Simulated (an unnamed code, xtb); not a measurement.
CH6AlMgSi: which of two structures lies lower

We compare X, a doublet given by its coordinates, with Y, a doublet given by its coordinates. Both are isolated molecules in the gas phase, relaxed with r2SCAN-D4/def2-SVP.

X (Å):

```xyz
10

C     0.1245    2.2147   -0.9934
Al    0.6669    1.1943    0.6174
Mg   -2.1043    0.1808    1.0293
Si   -1.0631    0.7850   -1.3105
H    -0.3744    3.1494   -0.6865
H     0.8919    2.4137   -1.7559
H    -0.5191   -0.0628   -2.4266
H    -3.2736   -0.3556    2.1420
H    -0.4848    1.2629    1.7956
H     1.9945    0.4060    0.9574
```

Close contacts (Å): C1–Al2 1.98, C1–Si4 1.89, Al2–Mg3 2.98, Al2–Si4 2.62, Mg3–Si4 2.63, C1–H5 1.10, C1–H6 1.10, Al2–H9 1.65, Al2–H10 1.58, Mg3–H8 1.70, Mg3–H9 2.09, Si4–H7 1.50.

Y (Å):

```xyz
10

C    -0.4053    0.3543   -1.0658
Al   -0.5188    2.2898   -0.8219
Mg    0.2917    2.7650    1.8949
Si   -0.6063    0.3353    0.8366
H    -1.2354   -0.1153   -1.6154
H     0.5559   -0.0782   -1.3803
H     0.5431   -0.3928    1.4770
H    -1.8941   -0.2572    1.3097
H     0.7966    3.0815   -0.2374
H    -1.8116    3.2020   -0.9734
```

Close contacts (Å): C1–Al2 1.95, C1–Si4 1.91, Al2–Mg3 2.87, Al2–Si4 2.56, Mg3–Si4 2.80, C1–H5 1.10, C1–H6 1.10, Al2–H9 1.64, Al2–H10 1.59, Mg3–H9 2.21, Si4–H7 1.50, Si4–H8 1.49.

**Question.** Which of the two would you expect CCSD(T)/def2-SVP electronic energies to favour?

**Answer.** Structure Y; the calculation gives E(Y) − E(X) = −0.318 eV.

The same difference at several levels:

| level | geometry | E(Y) − E(X) (eV) | departure from the last row (eV) | job, with rough time for the two |
| --- | --- | --- | --- | --- |
| r2SCAN-D4/def2-SVP | r2SCAN-D4/def2-SVP | −0.324 | −0.006 | optimisation, 13 min |
| HF/def2-SVP | r2SCAN-D4/def2-SVP | −0.409 | −0.092 | part of the CCSD(T) run |
| MP2/def2-SVP | r2SCAN-D4/def2-SVP | −0.401 | −0.083 | part of the CCSD(T) run |
| CCSD(T)/def2-SVP | r2SCAN-D4/def2-SVP | −0.318 |  | single point, 70 s |

The levels shown agree on the order. The largest departure from CCSD(T)/def2-SVP is that of HF/def2-SVP, 0.092 eV. Levels run at GFN2-xTB geometries aren't shown. MP2 in a larger basis moves the difference by −0.048 eV, a step that isn't added because spin contamination makes open-shell MP2 unreliable in this search.

With harmonic frequencies from r2SCAN-D4/def2-SVP (ideal gas, rigid rotor, one conformer each, 298.15 K, 1 atm): the zero-point term adds +0.072 eV; ΔH is −0.253 and ΔG −0.251 eV.

Open shells are spin-unrestricted. The correlated steps freeze 12 core orbitals; the last core shell of Mg is correlated, in a basis made for valence electrons. Programs: unnamed code; the last row on 2 threads of Intel(R) Xeon(R) Processor @ 2.50GHz (Skylake/Cascade Lake) on a shared host.
